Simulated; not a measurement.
All-electron atom: the argon ion Ar1.5+ in [Ne] 3s2 3p(up 2.25, down 2.25) (fractional occupations, a model configuration).

All-electron calculation, non-relativistic Kohn-Sham, PBE, spin-polarised, spherical densities, point nucleus. Program: a radial shooting solver on a logarithmic mesh with Libxc functionals.

Energy parts (eV):
total: -14321.073
kinetic: 14305.556
electron-nucleus: -33754.964
Hartree: 5946.022
exchange-correlation: -817.686

Orbitals (lengths in bohr, moments of r in powers of bohr; r(max) is where P^2 peaks; r(90%) holds 90 % of the orbital's charge):
| orbital | occ. | eigenvalue (eV) | r(90%) | r(max) | <r> |
|---|---|---|---|---|---|
| 1s | 2 | -3128.809 | 0.154 | 0.05653 | 0.08620 |
| 2s | 2 | -316.4147 | 0.649 | 0.3405 | 0.4161 |
| 2p | 6 | -251.5203 | 0.624 | 0.2815 | 0.3771 |
| 3s | 2 | -43.2086 | 2.03 | 1.162 | 1.354 |
| 3p | 4.5 | -28.6163 | 2.33 | 1.247 | 1.509 |

The highest occupied level is 3p at -28.616 eV. The density falls to 0.001 e/bohr^3 at r = 3.31 bohr. Summed over all electrons, <r^2> = 17.77 bohr^2, which gives a Langevin (diamagnetic) susceptibility term of -14.1 x 10^-6 cm^3/mol. Virial ratio -V/T = 2.00108. The electron density at the nucleus is 3849 e/bohr^3.

The run behind this took 0.1 s (wall time) on one thread (processor not recorded).
